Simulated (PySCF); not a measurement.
Structure problem from calculated spectra and properties.

Formula: C3H8AsB.

- Dipole: 0.97 D [PBE0/def2-SVPD]
- Polarisability: 90.2 au [PBE0/def2-SVPD]
- 1H NMR: chemical shifts (computed TMS as zero) by class: 9.37 (2 H), 6.20 (1 H), 5.31 (1 H), 5.22 (1 H), 4.22 (1 H), 2.85 (2 H) ppm [GIAO PBE0/pcSseg-1]
- Couplings: largest of the computed one-bond spin–spin couplings (means over like bonds): 13C–1H +169.8, 13C–1H +164.4, 13C–1H +162.1, 11B–1H +147.4 (×2), 13C–1H +144.9 (×2), 13C–13C +76.8, 13C–13C +46.6 Hz [B3LYP/pcJ-1 (pcSseg-1 on As), spin–dipole term left out for some pairs]
- Rotational structure: rotational constants A, B, C: 9.952, 1.513, 1.423 GHz [PBE0-D3(BJ)/def2-SVP]
- Triplet: lowest triplet excitation (Tamm–Dancoff): 2.89 eV [TDA PBE0/def2-SVPD]
- UV, first state: lowest singlet excitation: 4.13 eV (300 nm, f = 0.071) [TDDFT PBE0/def2-SVPD]
- UV, strongest line: among the 10 lowest singlet transitions: S9 at 6.96 eV (178 nm, f = 0.495) [TDDFT PBE0/def2-SVPD]
- 13C NMR: chemical shifts (computed TMS as zero) by class: 145.6 (1 C), 122.5 (1 C), 29.0 (1 C) ppm [GIAO PBE0/pcSseg-1]
- NMR, other nuclei: isotropic shieldings of nuclei other than C and H, by class: 0 (1 B), 1441 (1 As) ppm [GIAO PBE0/pcSseg-1]

The electronic properties come from PySCF, for the isolated species, density fitting. Levels stand in brackets. Isolated species at its PBE0-D3(BJ)/def2-SVP geometry (one conformer only). The calculation is non-relativistic and has no spin–orbit coupling, an omission that weighs most on arsenic. Each NMR value is the plain mean over a class of atoms that symmetry, rotation or inversion makes alike.

Task: Propose a structure and show how it fits.

Result: Numbering: `[BH2:1][AsH:2][CH2:3][CH:4]=[CH2:5]`. 3 carbons fall into 3 classes; from least to most shielded: alkene CH carbon [C4] (145.6 ppm), terminal =CH2 carbon [C5] (122.5 ppm), allylic carbon [C3] (29.0 ppm). Hydrogen classes from least to most shielded: 2 H on a three-coordinate boron, B1 (9.37 ppm), 1 H on an alkene CH carbon, C4 (6.20 ppm), 1 H on a terminal =CH2 carbon, C5 (5.31 ppm), 1 H on a terminal =CH2 carbon, C5 (5.22 ppm), 1 H on an arsenic bonded to B, C and H, As2 (4.22 ppm), 2 H on an allylic carbon, C3 (2.85 ppm, a mean of values up to 0.6 ppm apart in this geometry). The other shieldings belong to: 0 ppm, three-coordinate boron [B1]; 1441 ppm, arsenic bonded to B, C and H [As2]. The couplings run between: +169.8 Hz, terminal =CH2 carbon [C5] and its hydrogen; +164.4 Hz, terminal =CH2 carbon [C5] and its hydrogen; +162.1 Hz, alkene CH carbon [C4] and its hydrogen; +147.4 Hz, three-coordinate boron [B1] and its hydrogen (with 1 like pair); +144.9 Hz, allylic carbon [C3] and its hydrogen (with 1 like pair); +76.8 Hz, alkene CH carbon [C4] and terminal =CH2 carbon [C5]; +46.6 Hz, allylic carbon [C3] and alkene CH carbon [C4]. S1 is mainly HOMO→LUMO (weight 0.85); the largest Löwdin shares of the orbital it empties are 0.57 on the arsenic bonded to B, C and H, 0.18 on the three-coordinate boron, 0.10 on the allylic carbon and 0.05 on the hydrogen on arsenic, of the orbital it fills 0.52 on the three-coordinate boron, 0.20 on the arsenic bonded to B, C and H and 0.09 on each of 2 atoms of one kind (B–H hydrogen). The optimised geometry has point group C1 and is an asymmetric top. Structure: `B[AsH]CC=C`. Computed isomers that give other values at the same levels: `[AsH2]BC1CC1` (rotational constant A: 13.374 GHz; this holds for the one conformer computed); `CC#C[BH2-][AsH3+]` (rotational constant A: 9.112 GHz; this holds for the one conformer computed); `C=CCB[AsH2]` (rotational constant A: 6.840 GHz; this holds for the one conformer computed). The assignments are read from this structure; whether some other isomer fits the data as well wasn't checked. NMR values of atoms bound to As lack the spin–orbit term that these neighbours bring.

Shape of the structure used: `[BH2:1][AsH:2][CH2:3][CH:4]=[CH2:5]`: B1–As2–C3–C4 177°, As2–C3–C4–C5 -113°.

Run times: 7 timed runs behind this (inputs of 13 atoms) took 14 s to 1.9 min of wall time each (median 67 s), on one thread of various Arm Neoverse processors. Of these: PBE0/pcSseg-1 NMR shielding, 14 s; PBE0-D3(BJ)/def2-SVP geometry optimisation (4 runs), 48 s to 1.7 min each; TDDFT PBE0/def2-SVPD, 1.9 min. This isn't a like-for-like benchmark. The hosts were shared with other jobs, which can slow a run.
